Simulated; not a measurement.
Born–Oppenheimer molecular dynamics of F2H4SSi (8 atoms, charge 0, multiplicity 1). It starts at the highest image of a converged band. Of that band: Neighbouring images differ by up to 1.7 eV, so the band resolves the path poorly. A vibrational analysis at the climbing image gives one clearly imaginary mode, 1101i cm⁻¹: a first-order saddle point.

These are results of an electronic-structure code, RKS BLYP/cc-pVDZ, not measurements.

```
ensemble                      : NVE (velocity Verlet)
time step                     : 0.5 fs
steps asked                   : 200
starting velocities drawn for : 100 K
seed                          : 10096
```

Frames 0.5 fs apart, positions in Å, forces in eV/Å.

Velocities at 45 fs (Å/ps):

```
Si 3.24 5.30 5.02
H -47.30 -59.02 -60.74
F 8.86 -11.97 11.75
F -1.09 9.13 -0.04
H -0.08 16.91 30.47
H -52.49 -91.70 -47.01
S -4.29 0.76 -8.62
H -0.30 15.65 -9.11
```

```xyz
8
Properties=species:S:1:pos:R:3:forces:R:3 time_fs=45 energy_less_start_eV=-1.879 T=2522
Si -0.343 0.594 -0.144 -0.64 0.80 -0.23
H -1.817 -3.101 -1.882 0.25 -0.11 0.43
F -0.645 0.195 -1.731 0.44 -0.54 0.34
F 0.301 2.105 -0.330 -0.07 0.19 -0.03
H -1.683 0.576 0.508 -0.03 0.17 0.02
H -1.441 -3.296 -1.223 -0.25 0.11 -0.42
S 0.882 -0.344 1.331 0.27 -0.75 -0.09
H 1.981 -0.638 0.566 0.02 0.13 -0.02
8
Properties=species:S:1:pos:R:3:forces:R:3 time_fs=45.5 energy_less_start_eV=-1.884 T=2529
Si -0.342 0.596 -0.142 -0.76 0.86 -0.17
H -1.840 -3.130 -1.912 0.35 -0.18 0.62
F -0.640 0.189 -1.725 0.42 -0.53 0.31
F 0.300 2.109 -0.330 -0.08 0.15 -0.04
H -1.683 0.585 0.524 0.07 0.17 -0.05
H -1.468 -3.341 -1.247 -0.35 0.18 -0.62
S 0.880 -0.343 1.327 0.32 -0.78 -0.04
H 1.981 -0.630 0.562 0.02 0.13 -0.01
8
Properties=species:S:1:pos:R:3:forces:R:3 time_fs=46 energy_less_start_eV=-1.889 T=2536
Si -0.340 0.599 -0.140 -0.87 0.93 -0.11
H -1.862 -3.160 -1.941 0.41 -0.23 0.72
F -0.636 0.183 -1.719 0.39 -0.52 0.27
F 0.300 2.114 -0.330 -0.09 0.12 -0.05
H -1.683 0.594 0.539 0.16 0.16 -0.13
H -1.495 -3.387 -1.273 -0.40 0.23 -0.72
S 0.878 -0.343 1.322 0.38 -0.81 0.02
H 1.981 -0.622 0.557 0.02 0.12 -0.01
8
Properties=species:S:1:pos:R:3:forces:R:3 time_fs=46.5 energy_less_start_eV=-1.896 T=2545
Si -0.339 0.602 -0.137 -0.97 1.00 -0.05
H -1.884 -3.191 -1.967 0.40 -0.25 0.74
F -0.631 0.177 -1.713 0.37 -0.51 0.24
F 0.299 2.119 -0.330 -0.10 0.08 -0.05
H -1.682 0.603 0.554 0.24 0.15 -0.20
H -1.524 -3.431 -1.300 -0.40 0.25 -0.73
S 0.875 -0.343 1.318 0.43 -0.84 0.07
H 1.981 -0.614 0.553 0.02 0.12 0.00
8
Properties=species:S:1:pos:R:3:forces:R:3 time_fs=47 energy_less_start_eV=-1.904 T=2556
Si -0.337 0.605 -0.135 -1.06 1.07 0.00
H -1.905 -3.222 -1.992 0.35 -0.23 0.65
F -0.626 0.170 -1.707 0.35 -0.50 0.21
F 0.299 2.123 -0.330 -0.11 0.05 -0.06
H -1.681 0.613 0.568 0.31 0.14 -0.27
H -1.553 -3.475 -1.329 -0.35 0.24 -0.65
S 0.873 -0.343 1.314 0.49 -0.87 0.12
H 1.981 -0.605 0.548 0.02 0.12 0.00
8
Properties=species:S:1:pos:R:3:forces:R:3 time_fs=47.5 energy_less_start_eV=-1.914 T=2568
Si -0.336 0.608 -0.132 -1.14 1.13 0.04
H -1.924 -3.254 -2.015 0.26 -0.18 0.49
F -0.622 0.164 -1.701 0.32 -0.49 0.18
F 0.298 2.128 -0.330 -0.11 0.01 -0.07
H -1.679 0.623 0.582 0.36 0.13 -0.33
H -1.583 -3.519 -1.360 -0.26 0.18 -0.48
S 0.871 -0.343 1.309 0.54 -0.90 0.17
H 1.981 -0.596 0.543 0.02 0.11 0.01
8
Properties=species:S:1:pos:R:3:forces:R:3 time_fs=48 energy_less_start_eV=-1.923 T=2579
Si -0.335 0.611 -0.130 -1.19 1.20 0.07
H -1.943 -3.286 -2.038 0.13 -0.09 0.25
F -0.617 0.158 -1.695 0.30 -0.48 0.15
F 0.297 2.132 -0.330 -0.12 -0.02 -0.08
H -1.677 0.634 0.595 0.40 0.12 -0.38
H -1.614 -3.562 -1.391 -0.13 0.09 -0.24
S 0.870 -0.343 1.305 0.60 -0.93 0.22
H 1.981 -0.586 0.539 0.01 0.11 0.01
8
Properties=species:S:1:pos:R:3:forces:R:3 time_fs=48.5 energy_less_start_eV=-1.929 T=2587
Si -0.334 0.614 -0.127 -1.24 1.26 0.10
H -1.962 -3.319 -2.059 -0.01 0.03 -0.04
F -0.612 0.151 -1.689 0.28 -0.47 0.12
F 0.297 2.137 -0.330 -0.13 -0.05 -0.08
H -1.673 0.644 0.607 0.42 0.11 -0.42
H -1.645 -3.605 -1.423 0.02 -0.03 0.04
S 0.868 -0.343 1.301 0.65 -0.95 0.27
H 1.982 -0.577 0.534 0.01 0.10 0.01
8
Properties=species:S:1:pos:R:3:forces:R:3 time_fs=49 energy_less_start_eV=-1.931 T=2590
Si -0.333 0.618 -0.125 -1.26 1.32 0.11
H -1.981 -3.351 -2.081 -0.15 0.16 -0.32
F -0.608 0.145 -1.683 0.26 -0.46 0.09
F 0.296 2.142 -0.330 -0.13 -0.08 -0.09
H -1.669 0.655 0.618 0.42 0.09 -0.45
H -1.676 -3.648 -1.456 0.15 -0.16 0.32
S 0.866 -0.343 1.297 0.71 -0.98 0.32
H 1.982 -0.567 0.529 0.01 0.10 0.02
8
Properties=species:S:1:pos:R:3:forces:R:3 time_fs=49.5 energy_less_start_eV=-1.933 T=2592
Si -0.332 0.621 -0.122 -1.27 1.38 0.11
H -2.000 -3.383 -2.103 -0.25 0.28 -0.54
F -0.603 0.138 -1.677 0.24 -0.45 0.07
F 0.296 2.146 -0.330 -0.13 -0.11 -0.10
H -1.663 0.667 0.628 0.40 0.08 -0.47
H -1.707 -3.691 -1.487 0.26 -0.28 0.54
S 0.864 -0.343 1.292 0.76 -1.00 0.37
H 1.982 -0.556 0.525 0.01 0.09 0.02
8
Properties=species:S:1:pos:R:3:forces:R:3 time_fs=50 energy_less_start_eV=-1.935 T=2596
Si -0.331 0.625 -0.120 -1.26 1.43 0.10
H -2.020 -3.414 -2.127 -0.30 0.36 -0.66
F -0.598 0.132 -1.670 0.22 -0.43 0.04
F 0.295 2.151 -0.330 -0.14 -0.13 -0.11
H -1.656 0.678 0.636 0.36 0.07 -0.48
H -1.737 -3.735 -1.517 0.30 -0.36 0.66
S 0.862 -0.343 1.288 0.81 -1.03 0.41
H 1.982 -0.546 0.521 0.00 0.09 0.03
8
Properties=species:S:1:pos:R:3:forces:R:3 time_fs=50.5 energy_less_start_eV=-1.941 T=2603
Si -0.331 0.628 -0.117 -1.23 1.48 0.07
H -2.040 -3.445 -2.152 -0.29 0.37 -0.64
F -0.593 0.125 -1.664 0.20 -0.42 0.02
F 0.294 2.155 -0.330 -0.14 -0.15 -0.12
H -1.649 0.690 0.644 0.31 0.06 -0.47
H -1.766 -3.780 -1.546 0.29 -0.36 0.64
S 0.860 -0.343 1.284 0.86 -1.05 0.46
H 1.982 -0.535 0.516 0.00 0.08 0.03
```

Of the whole run (100 fs, mean temperature of the second half 2244 K): The conserved energy stayed within 0.049 meV per atom of its start (net change 0.015 meV per atom), so the integration is sound. The kinetic energy rose, since the run started high on the potential surface and went downhill. It ends in pieces (F2H2SSi + H2), so much of that is their flight and rotation, not heat. A run of 0.1 ps of so small a system gives no equilibrium averages. The orbitals stay closed-shell, which can raise the energy where a bond breaks towards radicals; this wasn't checked here.

Run time: 2.3 min on 2 threads of AMD EPYC 9R14 (Zen 4), on a shared host, peak memory 0.14 GiB.
